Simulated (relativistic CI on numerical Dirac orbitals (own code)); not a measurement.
**Energy levels of Rn³³⁺**

Calculated at this level of theory: Dirac-Coulomb-Breit CI, orbitals from a KLI potential per configuration, a model potential for QED, unscaled Slater integrals (own radial code, finite nucleus).

CI space (outside the closed core [Ar] 3d10): 4s2 4p6 4d10 4f7, 4s2 4p6 4d9 4f8, 4s2 4p6 4d10 4f6 5s, 4s2 4p6 4d10 4f5 5s2, 4s2 4p6 4d10 4f6 5p, 4s2 4p5 4d10 4f8, 4s 4p6 4d10 4f8, 4s2 4p6 4d10 4f6 6s, 4p6 4d10 4f9. Levels of other configurations are missing.

| No. | Configuration | Term | J | E (eV) | % | jj configuration (%) |
| --- | --- | --- | --- | --- | --- | --- |
| 41 | 4s2 4p6 4d10 4f7 | 2P° | 3/2 | 24.6092 | 23 | 4f5/2^5 4f7/2^2 (42) |
| 42 | 4s2 4p6 4d10 4f7 | 4H° | 9/2 | 24.8409 | 23 | 4f5/2^4 4f7/2^3 (74) |
| 43 | 4s2 4p6 4d10 4f7 | 4F° | 5/2 | 25.3794 | 22 | 4f5/2^4 4f7/2^3 (52) |
| 44 | 4s2 4p6 4d10 4f7 | 6F° | 3/2 | 25.4196 | 39 | 4f5/2^4 4f7/2^3 (60) |
| 45 | 4s2 4p6 4d10 4f7 | 4L° | 17/2 | 25.5723 | 33 | 4f5/2^3 4f7/2^4 (48) |
| 46 | 4s2 4p6 4d10 4f7 | 4G° | 7/2 | 25.7883 | 23 | 4f5/2^4 4f7/2^3 (64) |
| 47 | 4s2 4p6 4d10 4f7 | 2I° | 11/2 | 25.8716 | 22 | 4f5/2^4 4f7/2^3 (69) |
| 48 | 4s2 4p6 4d10 4f7 | 6H° | 15/2 | 25.9537 | 27 | 4f5/2^4 4f7/2^3 (88) |
| 49 | 4s2 4p6 4d10 4f7 | 4G° | 9/2 | 26.1595 | 19 | 4f5/2^3 4f7/2^4 (61) |
| 50 | 4s2 4p6 4d10 4f7 | 4I° | 15/2 | 26.3061 | 33 | 4f5/2^4 4f7/2^3 (88) |
| 51 | 4s2 4p6 4d10 4f7 | 4I° | 13/2 | 26.3828 | 28 | 4f5/2^4 4f7/2^3 (74) |
| 52 | 4s2 4p6 4d10 4f7 | 4L° | 19/2 | 26.7466 | 38 | 4f5/2^4 4f7/2^3 (68) |
| 53 | 4s2 4p6 4d10 4f7 | 2H° | 9/2 | 26.7490 | 24 | 4f5/2^4 4f7/2^3 (74) |
| 54 | 4s2 4p6 4d10 4f7 | 6G° | 7/2 | 26.7491 | 23 | 4f5/2^4 4f7/2^3 (65) |
| 55 | 4s2 4p6 4d10 4f7 | 4H° | 11/2 | 26.7708 | 24 | 4f5/2^4 4f7/2^3 (59) |
| 56 | 4s2 4p6 4d10 4f7 | 4I° | 13/2 | 27.0884 | 46 | 4f5/2^4 4f7/2^3 (81) |
| 57 | 4s2 4p6 4d10 4f7 | 4D° | 3/2 | 27.1409 | 50 | 4f5/2^3 4f7/2^4 (48) |
| 58 | 4s2 4p6 4d10 4f7 | 2L° | 17/2 | 27.2416 | 26 | 4f5/2^4 4f7/2^3 (74) |
| 59 | 4s2 4p6 4d10 4f7 | 4D° | 1/2 | 27.2497 | 80 | 4f5/2^4 4f7/2^3 (55) |
| 60 | 4s2 4p6 4d10 4f7 | 4G° | 9/2 | 27.2803 | 28 | 4f5/2^4 4f7/2^3 (83) |
| 61 | 4s2 4p6 4d10 4f7 | 4K° | 13/2 | 27.5506 | 23 | 4f5/2^4 4f7/2^3 (64) |
| 62 | 4s2 4p6 4d10 4f7 | 4G° | 7/2 | 27.6972 | 24 | 4f5/2^4 4f7/2^3 (49) |
| 63 | 4s2 4p6 4d10 4f7 | 4G° | 11/2 | 27.7588 | 23 | 4f5/2^3 4f7/2^4 (54) |
| 64 | 4s2 4p6 4d10 4f7 | 2F° | 5/2 | 27.7682 | 20 | 4f5/2^3 4f7/2^4 (45) |
| 65 | 4s2 4p6 4d10 4f7 | 4G° | 5/2 | 28.4811 | 50 | 4f5/2^4 4f7/2^3 (49) |
| 66 | 4s2 4p6 4d10 4f7 | 4L° | 19/2 | 28.5459 | 38 | 4f5/2^3 4f7/2^4 (59) |
| 67 | 4s2 4p6 4d10 4f7 | 4K° | 11/2 | 28.7041 | 27 | 4f5/2^4 4f7/2^3 (50) |
| 68 | 4s2 4p6 4d10 4f7 | 4L° | 17/2 | 28.7049 | 35 | 4f5/2^4 4f7/2^3 (66) |
| 69 | 4s2 4p6 4d10 4f7 | 4G° | 7/2 | 28.9518 | 32 | 4f5/2^4 4f7/2^3 (58) |
| 70 | 4s2 4p6 4d10 4f7 | 2I° | 13/2 | 29.1045 | 30 | 4f5/2^3 4f7/2^4 (55) |
| 71 | 4s2 4p6 4d10 4f7 | 2Q° | 23/2 | 29.3041 | 58 | 4f5/2^3 4f7/2^4 (94) |
| 72 | 4s2 4p6 4d10 4f7 | 4K° | 13/2 | 29.4103 | 29 | 4f5/2^4 4f7/2^3 (47) |
| 73 | 4s2 4p6 4d10 4f7 | 4D° | 5/2 | 29.5798 | 43 | 4f5/2^4 4f7/2^3 (83) |
| 74 | 4s2 4p6 4d10 4f7 | 4I° | 15/2 | 29.6337 | 24 | 4f5/2^4 4f7/2^3 (54) |
| 75 | 4s2 4p6 4d10 4f7 | 4D° | 3/2 | 29.6563 | 27 | 4f5/2^3 4f7/2^4 (52) |
| 76 | 4s2 4p6 4d10 4f7 | 2G° | 7/2 | 30.2188 | 19 | 4f5/2^3 4f7/2^4 (43) |
| 77 | 4s2 4p6 4d10 4f7 | 2L° | 15/2 | 30.4408 | 22 | 4f5/2^4 4f7/2^3 (62) |
| 78 | 4s2 4p6 4d10 4f7 | 4F° | 9/2 | 30.5603 | 26 | 4f5/2^3 4f7/2^4 (48) |
| 79 | 4s2 4p6 4d10 4f7 | 2N° | 21/2 | 30.5778 | 44 | 4f5/2^3 4f7/2^4 (81) |
| 80 | 4s2 4p6 4d10 4f7 | 6F° | 1/2 | 30.6788 | 43 | 4f5/2^3 4f7/2^4 (73) |
| 81 | 4s2 4p6 4d10 4f7 | 2Q° | 25/2 | 30.6978 | 100 | 4f5/2^3 4f7/2^4 (100) |
| 82 | 4s2 4p6 4d10 4f7 | 4K° | 17/2 | 30.9469 | 39 | 4f5/2^3 4f7/2^4 (56) |
| 83 | 4s2 4p6 4d10 4f7 | 4G° | 9/2 | 31.0642 | 25 | 4f5/2^3 4f7/2^4 (61) |
| 84 | 4s2 4p6 4d10 4f7 | 4L° | 13/2 | 31.3327 | 30 | 4f5/2^3 4f7/2^4 (88) |
| 85 | 4s2 4p6 4d10 4f7 | 4I° | 11/2 | 31.4666 | 27 | 4f5/2^3 4f7/2^4 (71) |
| 86 | 4s2 4p6 4d10 4f7 | 4I° | 9/2 | 31.6481 | 26 | 4f5/2^3 4f7/2^4 (57) |
| 87 | 4s2 4p6 4d10 4f7 | 4D° | 7/2 | 31.9440 | 22 | 4f5/2^3 4f7/2^4 (64) |
| 88 | 4s2 4p6 4d10 4f7 | 4G° | 5/2 | 31.9810 | 40 | 4f5/2^3 4f7/2^4 (65) |
| 89 | 4s2 4p6 4d10 4f7 | 2L° | 17/2 | 32.0239 | 32 | 4f5/2^4 4f7/2^3 (50) |
| 90 | 4s2 4p6 4d10 4f7 | 2L° | 15/2 | 32.1335 | 30 | 4f5/2^3 4f7/2^4 (67) |
| 91 | 4s2 4p6 4d10 4f7 | 4F° | 3/2 | 32.2832 | 33 | 4f5/2^4 4f7/2^3 (44) |
| 92 | 4s2 4p6 4d10 4f7 | 2I° | 13/2 | 32.5740 | 26 | 4f5/2^3 4f7/2^4 (57) |
| 93 | 4s2 4p6 4d10 4f7 | 2F° | 5/2 | 32.6169 | 35 | 4f5/2^3 4f7/2^4 (67) |
| 94 | 4s2 4p6 4d10 4f7 | 4I° | 11/2 | 32.7270 | 19 | 4f5/2^3 4f7/2^4 (58) |
| 95 | 4s2 4p6 4d10 4f7 | 4D° | 1/2 | 33.0300 | 49 | 4f5/2^3 4f7/2^4 (42) |
| 96 | 4s2 4p6 4d10 4f7 | 4L° | 19/2 | 33.1135 | 51 | 4f5/2^3 4f7/2^4 (50) |
| 97 | 4s2 4p6 4d10 4f7 | 4H° | 7/2 | 33.1223 | 36 | 4f5/2^4 4f7/2^3 (55) |
| 98 | 4s2 4p6 4d10 4f7 | 4I° | 9/2 | 33.1770 | 24 | 4f5/2^3 4f7/2^4 (65) |
| 99 | 4s2 4p6 4d10 4f7 | 4K° | 13/2 | 33.1909 | 30 | 4f5/2^3 4f7/2^4 (78) |
| 100 | 4s2 4p6 4d10 4f7 | 4K° | 11/2 | 33.4539 | 26 | 4f5/2^3 4f7/2^4 (60) |
| 101 | 4s2 4p6 4d10 4f7 | 4D° | 7/2 | 33.6162 | 29 | 4f5/2^3 4f7/2^4 (38) |
| 102 | 4s2 4p6 4d10 4f7 | 4G° | 11/2 | 33.7033 | 37 | 4f5/2^4 4f7/2^3 (65) |
| 103 | 4s2 4p6 4d10 4f7 | 4M° | 15/2 | 33.8780 | 27 | 4f5/2^3 4f7/2^4 (82) |
| 104 | 4s2 4p6 4d10 4f7 | 4G° | 5/2 | 33.9791 | 38 | 4f5/2^3 4f7/2^4 (51) |
| 105 | 4s2 4p6 4d10 4f7 | 2O° | 21/2 | 34.1449 | 51 | 4f5/2^3 4f7/2^4 (100) |
| 106 | 4s2 4p6 4d10 4f7 | 4F° | 9/2 | 34.1598 | 24 | 4f5/2^3 4f7/2^4 (60) |
| 107 | 4s2 4p6 4d10 4f7 | 2K° | 13/2 | 34.5306 | 50 | 4f5/2^3 4f7/2^4 (81) |
| 108 | 4s2 4p6 4d10 4f7 | 4I° | 9/2 | 34.5371 | 45 | 4f5/2^3 4f7/2^4 (64) |
| 109 | 4s2 4p6 4d10 4f7 | 4D° | 3/2 | 34.5489 | 28 | 4f5/2^3 4f7/2^4 (51) |
| 110 | 4s2 4p6 4d10 4f7 | 4G° | 11/2 | 34.5808 | 26 | 4f5/2^3 4f7/2^4 (72) |

Energies count from the lowest computed level; ° marks odd parity. Filled j subshells are mostly left out of the jj labels.

The mean weight of the leading LS term, summed over parents, in these 70 levels is 33 %, and that of the leading jj configuration (from the same eigenvectors) 63 %, so jj coupling describes them better and the LS labels are nominal.

At this charge energies of transitions that change n are usually good to better than 1 %, and those within a shell (Δn = 0) to a few per cent. Terms inside the open d or f shell come out 10 to 20 % too wide with unscaled integrals.

LS names give the leading component of a level, which can be under half, so a name can repeat, a term be missing and a line seem to break the LS rules.

Cost: the calculation behind this took 9.9 s of wall time on one thread (processor not recorded).
